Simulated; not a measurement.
A nudged elastic band was laid between two geometries of CH7NOSi (11 atoms, charge 0, multiplicity 1).

Computed with an electronic-structure code, RKS PBE-D4/6-31G.

```yaml
movable_images: 5
climbing_image: yes
spring: 5.0 eV/Å²
optimiser: quadratic models (default)
start_path: IDPP
force_threshold: 0.05 eV/Å
iteration_limit: 60
end_points: relaxed
```

Initial state:

```xyz
11
Properties=species:S:1:pos:R:3
N -0.935 -0.064 -1.029
C 0.257 0.677 -0.537
Si 0.706 -0.152 1.184
O -0.116 -1.682 0.993
H -0.977 -0.174 -2.045
H -1.821 0.295 -0.664
H 0.122 1.774 -0.479
H 1.094 0.484 -1.230
H 0.174 0.663 2.353
H 2.205 -0.318 1.345
H -0.643 -1.560 0.129
```

Final state:

```xyz
11
Properties=species:S:1:pos:R:3
N -0.072 -0.464 -1.539
C 0.300 0.656 -0.682
Si 0.448 -0.033 1.109
O -0.975 -1.015 1.440
H -0.087 -0.295 -2.543
H -0.842 -1.039 -1.202
H -0.390 1.537 -0.694
H 1.299 1.040 -0.967
H 0.570 1.116 2.108
H 1.607 -0.986 1.236
H -1.794 -0.573 1.753
```

Q: Which bonds break or form, and what moves?

A: No bond is made or broken. The dihedral H8–C2–Si3–H10 goes from 24 to -51°.

Q: Give the energies along the band, and the barrier.

A: It converged. The highest image is number 3 of 0 to 6, 5.6 kcal/mol above the first end and 2.3 kcal/mol above the last; the last end lies 3.4 kcal/mol above the first. A vibrational analysis at the climbing image gives one clearly imaginary mode, 329i cm⁻¹: a first-order saddle point. Limits of this set-up: no polarisation functions.

| image | path coordinate (Å) | energy (kcal/mol) | dihedral H8–C2–Si3–H10 (°) |
| --- | --- | --- | --- |
| 0 | 0.00 | 0.0 | 24 |
| 1 | 1.52 | 0.3 | -15 |
| 2 | 3.05 | 2.4 | -30 |
| 3 | 4.57 | 5.6 | -58 |
| 4 | 4.87 | 4.8 | -57 |
| 5 | 5.18 | 3.7 | -55 |
| 6 | 5.48 | 3.4 | -51 |

Q: What is the geometry of the highest image?

A: 
```xyz
11
Properties=species:S:1:pos:R:3:forces:R:3
N -0.248 -0.242 -1.563 0.00 0.00 0.00
C 0.128 0.734 -0.540 0.00 0.00 0.00
Si 0.606 -0.153 1.108 0.00 0.00 -0.01
O -0.724 -1.078 1.782 0.00 0.00 0.01
H -0.289 0.104 -2.521 0.00 0.00 0.00
H -1.030 -0.854 -1.337 0.00 0.00 0.00
H -0.621 1.538 -0.334 0.00 0.00 0.00
H 1.051 1.253 -0.863 0.00 0.00 0.00
H 0.992 0.894 2.137 0.00 0.00 0.00
H 1.768 -1.089 0.857 0.00 0.00 0.00
H -1.569 -1.165 1.294 0.00 0.00 -0.01
```

Q: What are the harmonic wavenumbers there?

A: 329i, 81, 153, 232, 298, 501, 530, 612, 659, 705, 786, 865, 900, 928, 1079, 1086, 1238, 1317, 1480, 1669, 2093, 2123, 2849, 2998, 3476, 3594, 3652 cm⁻¹.

The band took 19 iterations and of the order of 4 core-minutes.

The run took 3.6 min on 1 thread of Arm Neoverse V2, with other jobs on the host, peak memory 0.1 GiB.
